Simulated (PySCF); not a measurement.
Removing an electron from ZrCpBr3

Compound: ZrCpBr3, C5H5Br3Zr (singlet state).
Structure used (PBE0-D3(BJ)/def2-SVP), in Å, numbered top down from 1:
```
atom  x, y, z in Å
Zr1    0.0827    0.0010   -1.3269
C2    -1.2500   -0.0908    0.7632
C3    -0.5044    1.1129    0.8238
C4     0.8667    0.7723    0.9037
C5     0.9685   -0.6431    0.9086
C6    -0.3390   -1.1758    0.8264
H7    -2.3326   -0.1701    0.6635
H8    -0.9133    2.1210    0.7849
H9     1.7018    1.4717    0.9332
H10    1.8947   -1.2154    0.9449
H11   -0.6013   -2.2320    0.7906
Br12   2.4388    0.0019   -2.1628
Br13  -1.0161    1.9683   -2.4051
Br14  -1.0159   -1.9657   -2.4047
```

Level: B3LYP/def2-SVPD (PySCF). Frontier orbitals with their largest atomic shares (Löwdin; up to four atoms above 4 %):

| orbital | ε (eV) | main atoms |
| --- | --- | --- |
| HOMO−3 | -8.59 | Br13 30 %, Br14 18 %, Br12 17 %, Zr1 9 % |
| HOMO−2 | -7.95 | Br13 34 %, Br14 33 %, Br12 32 % |
| HOMO−1 | -7.59 | Br12 33 %, Br14 16 %, C2 14 %, C4 11 % |
| HOMO | -7.57 | ? |
| LUMO | -2.52 | Zr1 57 %, Br14 12 %, Br13 8 %, C2 6 % |
| LUMO+1 | -2.51 | Zr1 57 %, Br12 12 %, Br13 9 %, Br14 5 % |
| LUMO+2 | -2.13 | Zr1 68 %, Br12 8 %, Br13 8 %, Br14 8 % |

Problem. What vertical ionisation energy does ΔSCF give, and how far is −ε(HOMO) from it?

Solution. ΔSCF: 9.27 eV (895 kJ/mol; threshold wavelength 134 nm); ⟨S²⟩ of the doublet left behind is 0.758, against 0.75 for a pure doublet. −ε(HOMO) is 7.57 eV, 1.70 eV below it. For the exact functional −ε(HOMO) would equal the first vertical ionisation energy; B3LYP (global hybrid, 20 % exact exchange) falls short of its own ΔSCF value by 18 %.

Problem. On which atoms does the HOMO lie?

Solution. Br13 (bromine bonded to Zr) 31 %, Br14 (bromine bonded to Zr) 21 %, C3 (carbon bonded to 2 C, Zr and H) 12 %, C6 (carbon bonded to 2 C, Zr and H) 11 %, so no atom holds as much as 40 %. The HOMO−1 lies 0.02 eV lower.

Problem. And the vertical electron affinity, the fundamental gap, Mulliken's electronegativity and the hardness (with the factor ½)?

Solution. EA = 0.96 eV by ΔSCF (−ε(LUMO) = 2.52 eV). IE − EA = 8.31 eV against an orbital gap of 5.05 eV; (IE + EA)/2 = 5.12 eV; (IE − EA)/2 = 4.15 eV.

Problem. What total energies stand behind the ΔSCF value?

Solution. E(N) = -7962.36199 Eh and E(N − 1) = -7962.02119 Eh at the same geometry, 0.34080 Eh apart. With one more electron, E(N + 1) = -7962.39718 Eh.

Problem. With α = 158.4 au, estimate the like-pair dispersion coefficient by London's formula C6 = (3/4)α²I.

Solution. I = 0.3408 Eh, so C6 ≈ 6410 au, a rough estimate.

Geometry: PBE0-D3(BJ)/def2-SVP; no solvent, vibrations or thermal averaging. Atoms past krypton carry effective core potentials; spin–orbit coupling is left out. The calculation is non-relativistic apart from the core potentials, for bromine too.

Cost: the TDDFT B3LYP/def2-SVPD run behind this (14 atoms in its input) took 18 min of wall time on one thread of Arm Neoverse V2, with a peak memory of 1.6 GiB. The host was shared with other jobs, which can slow a run.
